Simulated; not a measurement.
Values are calculated unless marked as measured or tabulated.
Exchange energies: the exact (Fock) value of the Kohn-Sham orbitals and density-functional approximations, in hartree. Species: Se4+ [Ar] 3d10 4s2; Tl2+ [Xe] 4f14 5d10 6s1; Rf4+ [Rn] 5f14; Cd2+ [Kr] 4d10. Level of theory: non-relativistic Kohn-Sham, LDA (Slater exchange, Perdew-Wang correlation), spin-polarised, spherical densities, point nucleus (a radial shooting solver on a logarithmic mesh with Libxc functionals). Every spin shell is full or empty, so the densities are truly spherical. Functionals are evaluated on that one density, not self-consistently.

functional	Se4+	Tl2+	Rf4+	Cd2+
exact	-84.0133	-351.603	-527.015	-148.397
LDA	-79.305	-338.33	-509.35	-141.07
revPBE	-83.937	-350.71	-525.74	-147.97
PW91	-84.126	-351.77	-527.29	-148.38
PW86	-84.178	-350.22	-524.60	-148.12
OPTX	-84.815	-358.36	-538.74	-150.18
WC	-83.263	-349.44	-524.19	-147.09
AM05	-79.720	-339.02	-510.17	-141.59
SOGGA	-81.918	-345.31	-518.58	-144.96
B86b	-84.175	-351.61	-526.99	-148.39
APBE	-84.489	-352.47	-528.12	-148.86
TPSS	-84.036	-350.11	-524.53	-148.00
SCAN	-84.269	-351.80	-527.00	-148.66
MS2	-83.739	-349.27	-523.50	-147.54
Tao-Mo	-83.550	-348.68	-522.76	-147.21
MVS	-84.077	-351.88	-527.22	-148.51

Timing: 4 timed runs behind this needed 0.19 to 0.37 s of wall time each, on one thread (processor not recorded).
